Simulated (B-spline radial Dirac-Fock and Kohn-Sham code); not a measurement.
# Subshell cross sections of Am, photon energy 12000 eV

System: the free americium atom, configuration [Rn] 5f7 7s2.

Input of the calculation (task.json; shells as n, l, electrons):

```json
{"items": [{
  "Z": 95,
  "q": 0,
  "cfg": [[1, 0, 2], [2, 0, 2], [2, 1, 6], [3, 0, 2], [3, 1, 6], [3, 2, 10], [4, 0, 2], [4, 1, 6], [4, 2, 10], [4, 3, 14], [5, 0, 2], [5, 1, 6], [5, 2, 10], [5, 3, 7], [6, 0, 2], [6, 1, 6], [7, 0, 2]],
  "A": 243,
  "rrms": 5.9048,
  "do": ["binding", "quiet", "photo", "scan"],
  "hv": [21.22, 40.81, 60, 80, 100, 150, 200, 300, 400, 600, 800, 1000, 1253.6, 1486.9, 2000, 2984.4, 4000, 5414.7, 6000, 8047.8, 9251.7, 12000, 15000, 17479.3, 22162.9, 30000, 40000, 59318.2, 80000, 100000, 150000, 200000]
}]}
```

Run with: `python xray_run.py task.json out`

The computed values come from an atomic code on a B-spline grid: the independent-particle Dirac-Slater model, thresholds from Dirac-Fock. The asymmetry parameter β is from the dipole term alone. Kinetic energies are from the vacuum level. Open shells are spread statistically over j, without multiplet splitting.

The last column is dσ/dΩ = σ/(4π) · [1 − (β/2) P₂(cos θ)] at θ = 0° from the beam of unpolarised light.

| subshell | electrons | binding (eV) | kinetic (eV) | σ (kb) | β | dσ/dΩ (kb/sr) |
| --- | --- | --- | --- | --- | --- | --- |
| M1 (3s) | 2 | 6143.2 | 5856.8 | 4.01 | 1.79 | 0.0333 |
| M2 (3p1/2) | 2 | 5752.5 | 6247.5 | 5.87 | 1.58 | 0.0978 |
| M3 (3p3/2) | 4 | 4712.0 | 7288.0 | ? | ? | ? |
| M4 (3d3/2) | 4 | 4102.2 | 7897.8 | 7.25 | 1.34 | 0.191 |
| M5 (3d5/2) | 6 | 3897.6 | 8102.4 | 9.04 | 1.21 | 0.284 |
| N1 (4s) | 2 | 1631.0 | 10369.0 | 1.23 | 1.81 | 0.00917 |
| N2 (4p1/2) | 2 | 1452.5 | 10547.5 | 1.59 | 1.65 | 0.0220 |
| N3 (4p3/2) | 4 | 1174.5 | 10825.5 | 2.73 | 1.77 | 0.0249 |
| N4 (4d3/2) | 4 | 891.2 | 11108.8 | 1.64 | 1.38 | 0.0404 |
| N5 (4d5/2) | 6 | 840.6 | 11159.4 | 2.04 | 1.19 | 0.0658 |
| N6 (4f5/2) | 6 | 465.8 | 11534.2 | 0.268 | 0.81 | 0.0127 |
| N7 (4f7/2) | 8 | 452.8 | 11547.2 | 0.318 | 0.76 | 0.0156 |
| O1 (5s) | 2 | 376.0 | 11624.0 | 0.336 | 1.82 | 0.00244 |
| O2 (5p1/2) | 2 | 303.1 | 11696.9 | 0.401 | 1.66 | 0.00537 |
| O3 (5p3/2) | 4 | 236.0 | 11764.0 | 0.666 | 1.79 | 0.00569 |
| O4 (5d3/2) | 4 | 126.7 | 11873.3 | 0.333 | 1.39 | 0.00814 |
| O5 (5d5/2) | 6 | 116.6 | 11883.4 | 0.409 | 1.18 | 0.0133 |
| O6 (5f5/2) | 3 | 5.48 | 11994.5 | 0.0147 | 0.80 | 0.000706 |
| O7 (5f7/2) | 4 | 4.30 | 11995.7 | 0.0169 | 0.75 | 0.000840 |
| P1 (6s) | 2 | 58.20 | 11941.8 | 0.0681 | 1.82 | 0.000491 |
| P2 (6p1/2) | 2 | 35.03 | 11965.0 | 0.0684 | 1.66 | 0.000915 |
| P3 (6p3/2) | 4 | 24.10 | 11975.9 | 0.100 | 1.79 | 0.000852 |
| Q1 (7s) | 2 | 5.00 | 11995.0 | 0.00687 | 1.82 | 4.95e-05 |

Q: What are σ and β for M3 (3p3/2)?

A: σ = 10.6 kb, the largest of all subshells and 22 % of the total, and β = 1.69, which gives dσ/dΩ = 0.131 kb/sr.
